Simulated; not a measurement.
Reactions of C$_{3}$H$_{3}$BrO, SMILES `O=C=CCBr`.

Program: an electronic-structure code. Geometries: PBE0-D4/def2-TZVP. ΔE: electronic, gas phase. CCSD(T)/CBS is the MP2 limit (def2-TZVPP, def2-QZVPP) plus CCSD(T) − MP2 in def2-TZVPP, frozen cores. This one scheme is used for every species, atoms too. For atomizations the MP2-based limit and the directly extrapolated one differ by several kJ/mol either way, and by 10 to 25 for some Ge, Se and Sn compounds, so smaller differences from it don't rank the levels. DFT in def2-TZVPP. Open shells (•) are unrestricted, without spin–orbit coupling. Spin–orbit coupling would lower the free atoms: a little for C, O; clearly for Br. Bonds to Br are less sure, by a few kJ/mol each and by 10 to 20 or more in all where they break to atoms, as the def2 sets lack core-valence functions. Scalar relativity is left out up to krypton. One conformer a species, not always the lowest.

```json
{"reaction": "`O=C=CCBr` → `Br/C=C1\\CO1`", "PBE-D4 (kcal/mol)": "32.8", "ωB97M-V (kcal/mol)": "33.5", "CCSD(T)/CBS(def2) (kcal/mol)": "33.4"}
{"reaction": "`O=C=CCBr` + `C=O` → `O=CCBr` + `C=C=O`", "PBE-D4 (kcal/mol)": "-6.3", "ωB97M-V (kcal/mol)": "-7.3", "CCSD(T)/CBS(def2) (kcal/mol)": "-6.5"}
{"reaction": "`O=C=CCBr` + H₂ → `CC=C=O` + HBr", "PBE-D4 (kcal/mol)": "-14.6", "ωB97M-V (kcal/mol)": "-17.3", "CCSD(T)/CBS(def2) (kcal/mol)": "-16.8"}
{"reaction": "`O=C=CCBr` → `BrC1=COC1`", "PBE-D4 (kcal/mol)": "30.4", "ωB97M-V (kcal/mol)": "30.2", "CCSD(T)/CBS(def2) (kcal/mol)": "28.7"}
{"reaction": "`O=C=CCBr` + NH₃ → `NCC=C=O` + HBr", "PBE-D4 (kcal/mol)": "7.6", "ωB97M-V (kcal/mol)": "6.0", "CCSD(T)/CBS(def2) (kcal/mol)": "6.8"}
{"reaction": "`O=C=CCBr` + NH₃ → `NC=C=O` + `CBr`", "PBE-D4 (kcal/mol)": "14.0", "ωB97M-V (kcal/mol)": "13.4", "CCSD(T)/CBS(def2) (kcal/mol)": "14.8"}
{"reaction": "`O=C=CCBr` + H₂O → `O=C=CO` + `CBr`", "PBE-D4 (kcal/mol)": "21.6", "ωB97M-V (kcal/mol)": "20.7", "CCSD(T)/CBS(def2) (kcal/mol)": "23.0"}
{"reaction": "`O=C=CCBr` + `C[SiH3]` → `[SiH3]CCBr` + `C=C=O`", "PBE-D4 (kcal/mol)": "2.0", "ωB97M-V (kcal/mol)": "0.5", "CCSD(T)/CBS(def2) (kcal/mol)": "0.4"}
{"reaction": "`O=C=CCBr` → Br• + 3 C• + 3 H• + O•", "PBE-D4 (kcal/mol)": "832.7", "ωB97M-V (kcal/mol)": "796.1", "CCSD(T)/CBS(def2) (kcal/mol)": "792.9"}
```

Largest T1 diagnostic: 0.016, for `C=C=O`.

Wall-clock times of runs on species here (2 to 11 atoms): PBE-D4/def2-TZVPP single point (17 runs), 0.1 to 3.3 s each; B97M-V/def2-TZVPP single point (17 runs), 0.15 to 12 s each; wB97M-V/def2-TZVPP single point (17 runs), 0.15 to 14 s each; PBE0-D4/def2-TZVP relaxation (17 runs), 0.15 to 44 s each; MP2/def2-QZVPP single point (10 runs), 6 to 33 s each; PBE0-D4/def2-TZVP vibrational analysis (17 runs), 0.15 s to 2.8 min each. They ran on 2 to 4 threads of various AMD EPYC, Arm Neoverse and Intel Xeon processors (where recorded). Some hosts were shared, so the times are rough. The program was a development build.
